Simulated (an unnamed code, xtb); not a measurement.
# Relative energy of two isomers of C6H6BN

Structure X is `Bn1cccc1C#C`, a singlet and structure Y is `Bn1ccc(C#C)c1`, a singlet. Both are isolated molecules in the gas phase, relaxed with r2SCAN-D4/def2-SVP; the shapes shown needn't be the lowest conformers.

X (Å):

```yaml
atoms:
  - { symbol: C, position_ang: [0.3188, 0.1633, 2.2631] }
  - { symbol: C, position_ang: [1.3805, -0.4566, 1.6568] }
  - { symbol: C, position_ang: [1.0047, -0.7194, 0.3026] }
  - { symbol: C, position_ang: [-0.2832, -0.2490, 0.1217] }
  - { symbol: C, position_ang: [-1.0898, -0.2753, -1.0356] }
  - { symbol: C, position_ang: [-1.7666, -0.3108, -2.0489] }
  - { symbol: B, position_ang: [-1.9844, 0.9080, 1.6237] }
  - { symbol: N, position_ang: [-0.7217, 0.3065, 1.3460] }
  - { symbol: H, position_ang: [-2.1624, 1.3236, 2.7397] }
  - { symbol: H, position_ang: [-2.8029, 0.9735, 0.7489] }
  - { symbol: H, position_ang: [0.1908, 0.5282, 3.2806] }
  - { symbol: H, position_ang: [2.3329, -0.7016, 2.1251] }
  - { symbol: H, position_ang: [1.6052, -1.2014, -0.4672] }
  - { symbol: H, position_ang: [-2.3659, -0.3388, -2.9398] }
```

Y (Å):

```xyz
14

C    -0.6736   -1.0356    1.8331
C     0.5704   -0.7896    1.3305
C     0.4280    0.2247    0.3014
C     1.4703    0.7784   -0.4821
C     2.3809    1.2419   -1.1454
C    -0.9140    0.5415    0.2372
B    -3.0085   -0.1900    1.4142
N    -1.6046   -0.2241    1.1718
H    -3.4554   -0.9183    2.2615
H    -3.6805    0.5647    0.7609
H    -1.0094   -1.7184    2.6112
H     1.5051   -1.2580    1.6335
H     3.1798    1.6543   -1.7331
H    -1.4400    1.2509   -0.3980
```

Q: Which of the two would you expect CCSD(T)/def2-SVP + ΔMP2/def2-TZVPP electronic energies to favour?

A: Too close to call at this level: CCSD(T)/def2-SVP + ΔMP2/def2-TZVPP gives E(Y) − E(X) = −0.026 eV.

How the difference moves with the method:

```
                             level            geometry  E(Y) − E(X) (eV)  departure from the last row (eV)  job, with rough time for the two
                          GFN2-xTB            GFN2-xTB              +0.016                            +0.041                      optimisation
                         HF/STO-3G            GFN2-xTB              −0.030                            −0.004              single point, 0.42 s
      r2SCAN-D4/def2-SVP//GFN2-xTB            GFN2-xTB              +0.010                            +0.036               single point, 3.2 s
                r2SCAN-D4/def2-SVP  r2SCAN-D4/def2-SVP              +0.011                            +0.037                optimisation, 34 s
                       HF/def2-SVP  r2SCAN-D4/def2-SVP              −0.084                            −0.059           part of the CCSD(T) run
                      MP2/def2-SVP  r2SCAN-D4/def2-SVP              −0.018                            +0.008           part of the CCSD(T) run
                  CCSD(T)/def2-SVP  r2SCAN-D4/def2-SVP              −0.041                            −0.015                      single point
CCSD(T)/def2-SVP + ΔMP2/def2-TZVPP  r2SCAN-D4/def2-SVP              −0.026                                                  single point, 56 s
```

As drawn, both hold the same kinds of bond in the same numbers.

The largest departure from CCSD(T)/def2-SVP + ΔMP2/def2-TZVPP is that of HF/def2-SVP, 0.059 eV. The last row adds to CCSD(T) the change of the MP2 difference between the two basis sets, here +0.015 eV.

With thermal terms from frequencies at re-optimised GFN2-xTB minima (ideal gas, soft modes damped towards free rotors, one conformer each, 298.15 K, 1 atm): the zero-point term adds 0.000 eV; ΔH is −0.025 and ΔG −0.028 eV.

The correlated steps freeze 8 core orbitals. Codes used: unnamed code, xtb 6.7.1; the last row on 2 threads of Intel(R) Xeon(R) 6975P-C (Granite Rapids) on a shared host.
